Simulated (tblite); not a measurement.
Species: C₈H₇ (doublet state).
Numbering: `[CH:1]#[C:2]/[C:3]=[CH:4]\[CH2:5][CH2:6][C:7]#[CH:8]` (hydrogens: H9 on C1; H10 on C4; H11, H12 on C5; H13, H14 on C6; H15 on C8)

A start from a force field or distance geometry was refined with GFN2-xTB geometry optimisation, gas phase (tblite 0.8.0). Values at the start:

```json
{"coordinate": "C1≡C2", "start": "1.211 Å"}
{"coordinate": "C1–H9", "start": "1.061 Å"}
{"coordinate": "C2–C3", "start": "1.529 Å"}
{"coordinate": "C3=C4", "start": "1.308 Å"}
{"coordinate": "C4–C5", "start": "1.511 Å"}
{"coordinate": "C4–H10", "start": "1.084 Å"}
{"coordinate": "C5–C6", "start": "1.541 Å"}
{"coordinate": "C5–H11", "start": "1.090 Å"}
{"coordinate": "C6–C7", "start": "1.471 Å"}
{"coordinate": "C6–H13", "start": "1.095 Å"}
{"coordinate": "C7≡C8", "start": "1.198 Å"}
{"coordinate": "C8–H15", "start": "1.075 Å"}
{"coordinate": "C1–C2–C3", "start": "178.7°"}
{"coordinate": "C2–C3–C4", "start": "178.5°"}
{"coordinate": "C3–C4–C5", "start": "124.3°"}
{"coordinate": "C4–C5–C6", "start": "112.3°"}
{"coordinate": "C5–C6–C7", "start": "112.2°"}
{"coordinate": "C6–C7–C8", "start": "179.7°"}
{"coordinate": "C3–C4–C5–C6", "start": "-109°"}
{"coordinate": "C4–C5–C6–C7", "start": "-70°"}
```

Q: How do these coordinates change at the GFN2-xTB level?

A: 
```json
{"coordinate": "C2–C3", "GFN2-xTB (Å or °)": "1.314", "change": "-0.215"}
{"coordinate": "C8–H15", "GFN2-xTB (Å or °)": "1.049", "change": "-0.026"}
{"coordinate": "C6–C7", "GFN2-xTB (Å or °)": "1.448", "change": "-0.023"}
{"coordinate": "C1≡C2", "GFN2-xTB (Å or °)": "1.227", "change": "+0.016"}
{"coordinate": "C1–H9", "GFN2-xTB (Å or °)": "1.048", "change": "-0.013"}
{"coordinate": "C3=C4", "GFN2-xTB (Å or °)": "1.297", "change": "-0.011"}
{"coordinate": "C5–C6", "GFN2-xTB (Å or °)": "1.537", "change": "-0.004"}
{"coordinate": "C5–H11", "GFN2-xTB (Å or °)": "1.094", "change": "+0.004"}
{"coordinate": "C4–H10", "GFN2-xTB (Å or °)": "1.086", "change": "+0.002"}
{"coordinate": "C7≡C8", "GFN2-xTB (Å or °)": "1.197", "change": "-0.001"}
{"coordinate": "C4–C5", "GFN2-xTB (Å or °)": "1.510", "change": "-0.001"}
{"coordinate": "C6–H13", "GFN2-xTB (Å or °)": "1.094", "change": "-0.001"}
{"coordinate": "C2–C3–C4", "GFN2-xTB (Å or °)": "169.4", "change": "-9.1"}
{"coordinate": "C1–C2–C3", "GFN2-xTB (Å or °)": "175.5", "change": "-3.2"}
{"coordinate": "C4–C5–C6", "GFN2-xTB (Å or °)": "110.6", "change": "-1.7"}
{"coordinate": "C6–C7–C8", "GFN2-xTB (Å or °)": "178.2", "change": "-1.5"}
{"coordinate": "C5–C6–C7", "GFN2-xTB (Å or °)": "111.6", "change": "-0.6"}
{"coordinate": "C3–C4–C5", "GFN2-xTB (Å or °)": "124.7", "change": "+0.4"}
{"coordinate": "C4–C5–C6–C7", "GFN2-xTB (Å or °)": "-63", "change": "+7"}
{"coordinate": "C3–C4–C5–C6", "GFN2-xTB (Å or °)": "-116", "change": "-7"}
```

The energy falls by 87.8 kJ/mol over 70 L-BFGS steps, the largest force on an atom goes from 5.79 to 0.009 eV/Å, and the atoms move by 0.175 Å rms after alignment. The bond that changes most is C2–C3 (both ends carbon bonded to 2 C), which shortens by 0.215 Å. Bonds longer at the end by more than 0.005 Å: 1 of 14; shorter: 7. Rotational constants go from 7025, 723.5, 699.4 to 7044, 801.0, 762.4 MHz.

Its GFN2-xTB frequencies are all real (lowest 31 cm⁻¹). 3 starts were optimised and ended at 0.00, 0.48 and 1.19 kcal/mol (GFN2-xTB); the lowest of these is shown.

Conformer computed: `[CH:1]#[C:2]/[C:3]=[CH:4]\[CH2:5][CH2:6][C:7]#[CH:8]`: C3–C4–C5–C6 -116°, C4–C5–C6–C7 -63°.

One conformer stands for the species.

Wall-clock times with 15 atoms in the input: GFN2-xTB geometry optimisation, 1.1 s; GFN2-xTB harmonic vibrations run, 1.2 s. They ran on one thread of Intel Xeon at 2.5 GHz. The times give a sense of scale, and aren't a controlled comparison. The hosts were shared, so the times are rough.
